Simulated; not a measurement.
Effect of the nuclear size on neutral oganesson, [Rn] 5f14 6d10 7s2 7p6. Method: Dirac Kohn-Sham, PBE, spin-unpolarised, spherical densities, finite nucleus; Fermi nuclear charge, rms radius 6.14 fm; computed with a radial shooting solver on a logarithmic mesh with Libxc functionals. The rms radius is varied about that value; shifts are against it.

| rms radius (fm) | total energy shift (eV) | density at nucleus (e/bohr^3) | 1s1/2 shift (meV) | 2s1/2 shift (meV) | 6s1/2 shift (meV) | 6p1/2 shift (meV) | 7s1/2 shift (meV) | 7p1/2 shift (meV) | 7p3/2 shift (meV) |
|---|---|---|---|---|---|---|---|---|---|
| 5.0677 | -1660 | 7.493e+07 | -568000 | -131000 | -761 | -148 | -134 | -18.1 | 5.25 |
| 5.7794 | -550 | 6.507e+07 | -189000 | -43400 | -252 | -49.2 | -44.3 | -6.04 | 1.75 |
| 6.1352 | 0 | 6.103e+07 | 0.000 | 0.000 | 0.000 | 0.000 | 0.000 | 0.000 | 0.000 |
| 6.5647 | 661 | 5.675e+07 | 227000 | 52100 | 303 | 59.3 | 53.1 | 7.28 | -2.11 |
| 7.172 | 1590 | 5.159e+07 | 546000 | 125000 | 727 | 143 | 128 | 17.6 | -5.08 |

Slopes of the eigenvalues against <r^2> in GHz/fm^2, as finite differences over the two radii next to the reference (eigenvalue slopes, not the field-shift constants of lines): 1s1/2 1.04e+07, 2s1/2 2380000, 6s1/2 13800, 6p1/2 2710, 7s1/2 2430, 7p1/2 332, 7p3/2 -96.1.

Cost: 5 timed runs behind this needed 0.21 s of wall time each, on one thread (processor not recorded).
